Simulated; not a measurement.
Question: The mean radii <r> (bohr) of the occupied orbitals of an atom or ion are listed with their occupations. Method: Dirac Kohn-Sham, BLYP, spin-unpolarised, spherical densities, finite nucleus; Fermi nuclear charge, rms radius of each element as measured or else 0.836 A^(1/3) + 0.57 fm; computed with a radial shooting solver on a logarithmic mesh with Libxc functionals.

| orbital | occ. | <r> |
|---|---|---|
| 1s1/2 | 2 | 0.009154 |
| 2s1/2 | 2 | 0.03748 |
| 2p1/2 | 2 | 0.02864 |
| 2p3/2 | 4 | 0.04280 |
| 3s1/2 | 2 | 0.1000 |
| 3p1/2 | 2 | 0.09192 |
| 3p3/2 | 4 | 0.1172 |
| 3d3/2 | 4 | 0.09963 |
| 3d5/2 | 6 | 0.1063 |
| 4s1/2 | 2 | 0.2148 |
| 4p1/2 | 2 | 0.2096 |
| 4p3/2 | 4 | 0.2552 |
| 4d3/2 | 4 | 0.2462 |
| 4d5/2 | 6 | 0.2580 |
| 4f5/2 | 6 | 0.2368 |
| 4f7/2 | 8 | 0.2423 |
| 5s1/2 | 2 | 0.4224 |
| 5p1/2 | 2 | 0.4270 |
| 5p3/2 | 4 | 0.5146 |
| 5d3/2 | 4 | 0.5396 |
| 5d5/2 | 6 | 0.5647 |
| 6s1/2 | 2 | 0.8446 |
| 6p1/2 | 2 | 0.8905 |
| 5f5/2 | 6 | 0.6347 |
| 5f7/2 | 8 | 0.6496 |
| 6p3/2 | 4 | 1.109 |
| 6d3/2 | 4 | 1.364 |
| 6d5/2 | 6 | 1.460 |
| 7s1/2 | 2 | 1.985 |
| 7p1/2 | 2 | 2.377 |
| 7p3/2 | 2 | 3.481 |

Name the element and its charge. Open shells, if any, fill j = l - 1/2 first.

Answer: Z = 116, livermorium, charge 0: Lv in [Rn] 5f14 6d10 7s2 7p4. The 1s radius gives Z: for a bare nucleus <r> = (2 gamma + 1)/(2Z) with gamma = sqrt(1 - (Z/c)^2), 0.0089 bohr for Z = 116, and screening makes it slightly larger (0.009154 here). The occupations add up to 116, and the charge is Z minus that.

The run behind this took 0.21 s of wall time on one thread (processor not recorded).
